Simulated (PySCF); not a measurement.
BaF (SMILES [F][Ba+]), charge +1, singlet, geometry from GFN2-xTB (such geometries of metal compounds can be far from the true shape) (core potentials on Ba).

The PySCF input:
```python
from pyscf import gto, scf, dft

mol = gto.M(
    atom='''
Ba   -0.00000000   -0.00000000   -0.32543584
F     0.00000000    0.00000000    2.02493413
''',
    basis='def2-svp',
    ecp={'Ba': 'def2-svp'},
    charge=1,
    verbose=3,
)

mf = dft.RKS(mol)
mf.xc = 'pbe'
mf.kernel()
```

Predict the number of basis functions from PBE/def2-SVP (PySCF).

37

Predict the HOMO energy from PBE/def2-SVP.

-11.20 eV

Give the HOMO-LUMO gap at the level PBE/def2-SVP.

4.25 eV
